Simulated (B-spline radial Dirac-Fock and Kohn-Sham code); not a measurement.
**Scattering functions of Bk⁸⁵⁺**

System: Bk⁸⁵⁺, configuration 1s2 2s2 2p6 3s2.

Calculated with a radial B-spline solver, using Dirac-Fock densities. f₀ is the Fourier transform of the spherical electron density, S the Waller-Hartree incoherent function, and s = sin θ/λ. The electron scattering factor follows from the Mott-Bethe formula f_e = 0.023934 Å⁻¹·(Z − f₀)/s².

```
s (Å⁻¹)      f₀      S  f_e (Å)
      0  12.000  0.000        –
   0.06  11.998  0.003  565.119
   0.07  11.998  0.004  415.192
   0.09  11.996  0.006  251.170
   0.11  11.995  0.009  168.142
   0.13  11.992  0.012  120.389
   0.16  11.989  0.019   79.479
   0.19  11.984  0.027   56.365
   0.23  11.976  0.039   38.468
   0.28  11.965  0.057   25.960
   0.34  11.948  0.084   17.609
   0.41  11.925  0.122   12.113
   0.49  11.893  0.173    8.484
    0.6  11.841  0.256    5.662
   0.72  11.772  0.364    3.935
   0.87  11.670  0.519    2.698
   1.06  11.518  0.745    1.821
   1.28  11.311  1.038    1.252
   1.55  11.019  1.425    0.857
   1.87  10.631  1.899    0.591
   2.27  10.102  2.478    0.404
   2.74   9.451  3.105    0.279
   3.32   8.653  3.790    0.192
```

f₀ starts at the number of electrons, 12. The sum of ⟨r²⟩ over the electrons is 0.06099 bohr². For an ion f_e diverges as s goes to zero, because of the net charge.
